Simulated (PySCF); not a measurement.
C2H5FO2Si, SMILES C[Si@H](F)C(=O)O.

Geometry: PBE-D3(BJ)/def2-SVP. The structure was generated by enumeration; whether it is a known compound was not checked. Other conformers were not sampled.

Two levels are set side by side: TDA-PBE/def2-SVPD (PySCF) and TDA-PBE0/def2-SVPD (PySCF). Vertical, same geometry. The lowest singlet is HOMO→LUMO 99 % with PBE and HOMO→LUMO 96 % with the other functional; states are paired by order. Differences are taken from unrounded values.

| quantity | TDA-PBE0 | TDA-PBE | TDA-PBE minus TDA-PBE0 |
|---|---|---|---|
| lowest singlet excitation (eV) | 5.03 | 4.82 | -0.21 |
| lowest triplet excitation (TDA) (eV) | 4.27 | 4.12 | -0.15 |
| first bright state (f over 0.05) (eV) | 7.52 | 6.56 | -0.96 |
| its oscillator strength | 0.12 | 0.13 | 0.01 |

Functionals without exact exchange tend to place singlet excitations lower, as here. Differences between two approximate levels are no errors against the true value.

Rough cost on one machine, each run with all the roots and properties that it gave: TDA-PBE0 against TDA-PBE about 2 times.
